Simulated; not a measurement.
Reaction (ligand exchange at the Si–O bond): `[SiH3][O][GaH][SH]` + `OC(O)(O)O` → `OC(O)(O)O[SiH3]` + `[OH][GaH][SH]`

Program: an electronic-structure code. Geometries: PBE0-D4/def2-TZVP. ΔE: electronic, gas phase. CCSD(T)/CBS adds triple-zeta CCSD(T) − MP2 to the extrapolated MP2 energy (def2 sets, frozen cores). For Ga outer-core shells are correlated without core-valence functions, which leaves a few kJ/mol of doubt a bond. Scalar relativity is left out up to krypton. One conformer a species, not always the lowest.

| species | CCSD(T)/CBS(def2) energy (Eh) |
| --- | --- |
| `[SiH3][O][GaH][SH]` | -2689.07634 |
| `OC(O)(O)O` | -341.17019 |
| `OC(O)(O)O[SiH3]` | -631.48086 |
| `[OH][GaH][SH]` | -2398.75721 |

Task: Work out ΔE.

Result: ΔE = (-631.48086) + (-2398.75721) − (-2689.07634) − (-341.17019) = 0.00846 Eh = +22.2 kJ/mol.

Largest T1 diagnostic among the species: 0.014.

In def2-TZVPP, CCSD(T) changes the Hartree–Fock value by −5.9 kJ/mol (the triples alone add −0.8 kJ/mol) and MP2 changes it by −6.5 kJ/mol. From PBE to PBE0 (25 % exact exchange), in def2-TZVPP and without D4, ΔE moves by +3.1 kJ/mol.

Wall times of runs on species here: CCSD(T)/def2-TZVPP single point (4 runs), 11 s to 5.5 min each. They ran on 2 to 4 threads of various AMD EPYC and Arm Neoverse processors (where recorded), plus one NVIDIA H100 GPU for one of the runs. Some shared hosts and GPUs; development build.
